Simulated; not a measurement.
Fl, configuration [Rn] 5f14 6d10 7s1.75 7p2.25 (fractional occupations, a model configuration). Calculated with a radial shooting solver on a logarithmic mesh with Libxc functionals: Dirac Kohn-Sham, LDA (Slater exchange, Perdew-Wang correlation), spin-unpolarised, spherical densities, finite nucleus; open shells fill j = l - 1/2 first; Fermi nuclear charge, rms radius 6.1 fm (estimated from 0.836 A^(1/3) + 0.57 fm).

Unscreened Slater integrals over Kohn-Sham orbitals (eV). Large and small components are both included.

| integral | value |
|---|---|
| F0(7p3/2,7p3/2) | 5.9466 |
| F2(7p3/2,7p3/2) | 3.0828 |
| F0(7p3/2,7p1/2) | 6.9518 |
| G2(7p3/2,7p1/2) | 2.8715 |
| F0(7p3/2,6d5/2) | 7.5972 |
| F2(7p3/2,6d5/2) | 2.1381 |
| G1(7p3/2,6d5/2) | 0.89151 |
| G3(7p3/2,6d5/2) | 0.69396 |
| F0(7p3/2,7s1/2) | 7.3244 |
| G1(7p3/2,7s1/2) | 2.6432 |
| F0(7p1/2,7p1/2) | 8.8930 |
| F0(7p1/2,6d5/2) | 10.650 |
| G3(7p1/2,6d5/2) | 2.3659 |
| F0(7p1/2,7s1/2) | 9.8128 |
| G1(7p1/2,7s1/2) | 6.3780 |
| F0(6d5/2,6d5/2) | 15.268 |
| F2(6d5/2,6d5/2) | 8.0821 |
| F4(6d5/2,6d5/2) | 5.4151 |
| F0(6d5/2,7s1/2) | 12.540 |
| G2(6d5/2,7s1/2) | 4.5098 |
| F0(7s1/2,7s1/2) | 11.137 |

Time and hardware: the run behind this took 0.31 s (wall time) on one thread (processor not recorded).
